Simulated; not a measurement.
Results of a calculation; reference values are marked as such.
Species: the germanium ion Ge4+. Configuration: [Ne] 3p6 3d10 4p2 (not the ground configuration).

Level of theory: scalar-relativistic Kohn-Sham, r2SCAN, spin-polarised, spherical densities, finite nucleus; open shells are filled with parallel spins first; meta-GGA in the generalised Kohn-Sham scheme; Fermi nuclear charge, rms radius 4.0742 fm (a radial shooting solver on a logarithmic mesh with Libxc functionals).

Energy parts (hartree):
total: -2081.33168
kinetic: 2118.93878
electron-nucleus: -4943.48535
Hartree: 819.70982
exchange-correlation: -76.49494

Orbitals (lengths in bohr, moments of r in powers of bohr):
| orbital | occ. | eigenvalue (hartree) | <r> |
|---|---|---|---|
| 1s up | 1 | -407.2376 | 0.04700 |
| 1s down | 1 | -407.2276 | 0.04700 |
| 2s up | 1 | -53.88068 | 0.2097 |
| 2s down | 1 | -53.87916 | 0.2097 |
| 2p up | 3 | -47.41383 | 0.1836 |
| 2p down | 3 | -47.40647 | 0.1836 |
| 3p up | 3 | -7.13056 | 0.6287 |
| 3p down | 3 | -7.11966 | 0.6283 |
| 3d up | 5 | -3.81159 | 0.6640 |
| 3d down | 5 | -3.79413 | 0.6588 |
| 4p up | 2 | -1.81530 | 1.840 |
| 4p down | 0 | -1.63522 | 1.855 |

The highest occupied level is 4p up at -49.397 eV. Summed over all electrons, <r^2> = 16.14 bohr^2, which gives a Langevin (diamagnetic) susceptibility term of -12.8 x 10^-6 cm^3/mol. Spin moment in Bohr magnetons: 2. The electron density at the nucleus is 3.16e+04 e/bohr^3 (large components only).

The calculation behind this took 0.19 s of wall time on one thread (processor not recorded).
